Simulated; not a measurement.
Isomers of C2H4BFO2, relaxed with PBE0-D4/def2-TZVP; electronic energies, one conformer each and not always the lowest. Functionals use def2-TZVPP; CBS adds triple-zeta CCSD(T) − MP2 to the MP2 limit of def2-TZVPP and def2-QZVPP.

Q: Order them by energy at frozen-core CCSD(T)/CBS, lowest first. (Estimate.)
A. `OC1COB1F`
B. `COC1OB1F`
C. `CC(=O)OBF`

A: C (0.0 kcal/mol), A (28.1 kcal/mol), B (49.3 kcal/mol).

Q: How do ωB97M-V, B3LYP, HF/CBS(def2), PBE0-D4 place them (kcal/mol, against `CC(=O)OBF`)? (Best estimate.)

A: Computed: 
```tsv
isomer	ωB97M-V	B3LYP	HF/CBS(def2)	PBE0-D4
`COC1OB1F`	49.4	49.8	59.9	47.8
`OC1COB1F`	28.5	32.3	37.3	26.8
```

B3LYP here is the variant with VWN-RPA as its local correlation; programs differ in this.

Wall times of runs on species here: CCSD(T)/def2-TZVPP single point (3 runs), 43 s to 3.1 min each. They ran on 4 threads of various Arm Neoverse and Intel Xeon processors. Shared hosts; development build.
